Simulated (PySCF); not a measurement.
**Computed data sheet: Cl6HNSn2 ([(Cl)3Sn]2NH)**

[(Cl)3Sn]2NH.
Z-matrix (Å and degrees, PBE0-D3(BJ)/def2-SVP geometry), rows numbered from 1:
```
Sn
Cl  1  2.3212
Cl  1  2.3151  2  108.91
Cl  1  2.3199  2  111.77  3   119.21
N   1  2.0026  2  111.39  3  -124.29
Sn  5  2.0085  1  123.52  2  -130.09
Cl  6  2.3208  5  106.09  1  -175.28
Cl  6  2.3137  5  108.50  1   -55.47
Cl  6  2.3192  5  113.86  1    64.85
H   5  1.0192  1  117.06  2    25.65
```

From PBE0-D3(BJ)/def2-SVP geometry optimisation, gas phase, def2 core potentials past Kr (PySCF):

- Point group: C1
- Rotational constants A, B, C: 0.550, 0.199, 0.194 GHz

**CAM-B3LYP/def2-SVPD ground state, ΔSCF and vertical TDDFT (core frozen in the response) (PySCF)**

- Dipole moment: 1.76 D
- HOMO energy: -10.39 eV
- LUMO energy: -2.56 eV
- HOMO–LUMO gap: 7.83 eV
- Lowest singlet excitation: 4.63 eV (268 nm, f = 0.021)
- Strongest line among the 10 lowest singlet transitions: S6 at 5.57 eV (222 nm, f = 0.152)
- Lowest triplet excitation (Tamm–Dancoff): 4.13 eV
- Static isotropic polarisability: 163.9 au
- Vertical ionisation energy: 10.66 eV
- Vertical electron affinity: 2.04 eV

From KT2/pcSseg-1 (def2-TZVP on Sn) ground state and GIAO shieldings (PySCF):

* 1H chemical shifts (computed TMS as zero) by class: 2.94 (H10) ppm
* Isotropic shieldings of nuclei other than C and H, by class: 153 (N5), 740 (Cl2/Cl3/Cl4/Cl7/Cl8/Cl9) ppm

Monoisotopic mass from the formula: 464.6284 u.

S1 lies 3.20 eV below the HOMO–LUMO gap; its leading configuration is HOMO→LUMO, weight 0.94. The rotational constants make it an asymmetric top with κ = (2B − A − C)/(A − C) = -1.0, nearer the prolate limit (−1). The polarisability is 24.29 Å³ as a volume (1 au = 0.148185 Å³). No computed singlet falls in the visible range (750 to 380 nm, 1.65 to 3.26 eV); S1 lies 1.37 eV above its blue end.

Geometry: PBE0-D3(BJ)/def2-SVP; no solvent or vibrations. Atoms past krypton carry effective core potentials; spin–orbit coupling is left out. Atoms bound to Sn lack the heavy atom's spin–orbit term in their shielding, so their NMR values are less reliable. NMR classes are plain means over equivalent atoms (diastereotopic ones count apart unless rotation or inversion swaps them), as if these changed places fast; in this geometry the members of some classes differ.

Wall time of the runs with 10 atoms in the input: KT2/pcSseg-1 Sn:def2-TZVP NMR shielding, 58 s; PBE0-D3(BJ)/def2-SVP geometry optimisation, 4.7 min; TDDFT CAM-B3LYP/def2-SVPD, 7.2 min. They ran on one thread of Intel Xeon 6975P-C. This isn't a like-for-like benchmark. The hosts were shared with other jobs.
